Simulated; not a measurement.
```yaml
crystal:
  periodic: [false, false, false]
  atoms:
    - {symbol: Al, position_ang: [-0.000628, 0.000101, 0.000221]}
    - {symbol: N, position_ang: [-0.005293, 0.003523, 2.224350]}
    - {symbol: C, position_ang: [0.686923, 1.218059, 2.679432]}
    - {symbol: C, position_ang: [-1.403991, -0.002623, 2.677027]}
    - {symbol: C, position_ang: [0.698701, -1.202853, 2.683037]}
    - {symbol: H, position_ang: [0.722120, 1.277599, 3.792797]}
    - {symbol: H, position_ang: [0.161061, 2.107750, 2.282580]}
    - {symbol: H, position_ang: [1.719897, 1.220027, 2.280985]}
    - {symbol: H, position_ang: [-1.921313, 0.889654, 2.274571]}
    - {symbol: H, position_ang: [-1.910831, -0.904204, 2.282250]}
    - {symbol: H, position_ang: [-1.475219, 0.001899, 3.790252]}
    - {symbol: H, position_ang: [0.185238, -2.098731, 2.283642]}
    - {symbol: H, position_ang: [1.733506, -1.192691, 2.289738]}
    - {symbol: H, position_ang: [0.728735, -1.262064, 3.796571]}
    - {symbol: N, position_ang: [0.004959, -0.003466, -2.224006]}
    - {symbol: C, position_ang: [0.731231, 1.190770, -2.679759]}
    - {symbol: C, position_ang: [0.678711, -1.229479, -2.676055]}
    - {symbol: C, position_ang: [-1.391249, 0.026037, -2.683427]}
    - {symbol: H, position_ang: [0.767004, 1.248632, -3.793226]}
    - {symbol: H, position_ang: [1.764046, 1.163444, -2.282109]}
    - {symbol: H, position_ang: [0.231163, 2.095444, -2.283266]}
    - {symbol: H, position_ang: [1.709859, -1.248844, -2.273418]}
    - {symbol: H, position_ang: [0.136334, -2.110379, -2.281862]}
    - {symbol: H, position_ang: [0.717496, -1.289152, -3.789322]}
    - {symbol: H, position_ang: [-1.925535, -0.857463, -2.283837]}
    - {symbol: H, position_ang: [-1.885021, 0.936054, -2.291508]}
    - {symbol: H, position_ang: [-1.456522, 0.022619, -3.797052]}
    - {symbol: H, position_ang: [1.635945, -0.014001, 0.004265]}
    - {symbol: H, position_ang: [-0.806437, 1.424629, -0.003620]}
    - {symbol: H, position_ang: [-0.830892, -1.410271, 0.000760]}
basis:
  gaussian: {orbitals: def2-TZVP, initial_orbitals: start.molden}
total_charge: 1
magnetization: {spin_polarized: true, initial_magnetization: 1}
hamiltonian: {xc: {name: wB97M-V}}
scf: {omitted_lower_state_checks: [starts]}
output: {orbitals: {seedname: orbitals}}
```

The file start.molden holds the orbitals of an earlier run on this structure, at another level or in another basis.

```sh
$ dft run in.yaml --threads 4 --pin off --events-out ev --progress --plain --max-ram 6963MiB
```

(1) Does this run fit into the memory that it is given?

Answers

(1) No. It has 411 basis functions, and the program plans for 8 GiB where 7 GiB are given.

The wB97M-V/def2-TZVP single point behind this (30 atoms in its input) lasted 9 s of wall time on 4 threads of Arm Neoverse V2. The host was shared, and the program was a development build.
